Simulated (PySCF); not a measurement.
Predicted microwave data (PBE0/def2-SVPD in PySCF (dipole) on a GFN2-xTB geometry, gas phase) for one isomer of C5H11NO:

```
Rotational constants : A = 6923, B = 1365, C = 1173 MHz
Dipole components    : |μa| = 0.07 D, |μb| = 0.31 D, |μc| = 0.08 D
Inertial defect      : -12.66 u·Å²
κ                    : -0.93
```

Question: Which structure is it? (One computed conformer of each.)
A. `[CH3:1][CH:2]([CH3:3])[N:4]([CH3:5])[CH:6]=[O:7]` with C1–C2–N4–C5 58°, C2–N4–C6–O7 0°
B. `[CH3:1][N:2]([CH3:3])[CH2:4][CH2:5][CH:6]=[O:7]` with C1–N2–C4–C5 162°, N2–C4–C5–C6 81°, C4–C5–C6–O7 -145°
C. `[CH3:1][O:2]/[CH:3]=[CH:4]\[N:5]([CH3:6])[CH3:7]` with C1–O2–C3–C4 -164°
D. `[CH3:1][NH:2][C:3](=[O:4])[CH:5]([CH3:6])[CH3:7]` with C1–N2–C3–O4 2°, N2–C3–C5–C6 89°
E. `[CH3:1][CH2:2][N:3]([CH3:4])[C:5]([CH3:6])=[O:7]` with C1–C2–N3–C4 -72°, C2–N3–C5–C6 -176°

Answer: C. It is CO/C=C\N(C)C, a near-prolate asymmetric top, point group C1. The candidates at the same level (rigid rotor, commonest isotopes):

```csv
SMILES,A (MHz),B (MHz),C (MHz),μa (D),μb (D),μc (D),Δ (u·Å²),point group,rotor
CN(C)CCC=O,5740,1455,1247,2.66,1.50,1.39,-30.08,C1,near-prolate asymmetric top
CO/C=C\N(C)C,6923,1365,1173,0.07,0.31,0.08,-12.66,C1,near-prolate asymmetric top
CNC(=O)C(C)C,4727,1692,1478,0.52,3.08,1.97,-63.64,C1,asymmetric top
CCN(C)C(C)=O,3920,2086,1538,1.20,3.77,0.14,-42.66,C1,asymmetric top
CC(C)N(C)C=O,3375,2046,1765,2.90,2.83,0.24,-110.53,near Cs,asymmetric top
```

`CC(C)N(C)C=O` has A 51 % too low; `CNC(=O)C(C)C` has A 32 % too low; `CCN(C)C(C)=O` has B 53 % too high; `CN(C)CCC=O` has A 17 % too low. No structure here is proved a minimum.

Run times: 5 timed runs behind this (TDDFT PBE0/def2-SVPD; inputs of 18 atoms) took 17 to 44 s of wall time each (median 33 s), on one thread of various AMD EPYC and Arm Neoverse processors. The hosts were shared, so the times are rough.
